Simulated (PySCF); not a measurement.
Calculation: PBE-D3(BJ)/def2-TZVP // B3LYP-D3(BJ)/def2-TZVP (PySCF 2.14.0). All species are isolated molecules in the gas phase. One relaxed conformer stands for a flexible species; it need not be the lowest. Excitations are Tamm–Dancoff values on a coarser integration grid. The basis has no diffuse functions, so Rydberg states are missing or too high.

Reference species (SMILES): `[SiH2]1O[SiH2][SiH2]O1` (neutral, multiplicity 1).

The HOMO comes out as -6.74 eV and the S1–T1 gap (TDA) is 0.68 eV.

Changed species: `[SiH3][SiH2][Si](O)=O` (Si–Si–O–H torsion -178°, O–Si–Si–Si torsion -108°).

Task: Give the shifts of the HOMO and S1–T1 gap (TDA).

Result: the HOMO rises by 0.25 eV, to -6.49 eV; the S1–T1 gap (TDA) drops by 0.28 eV, to 0.40 eV.
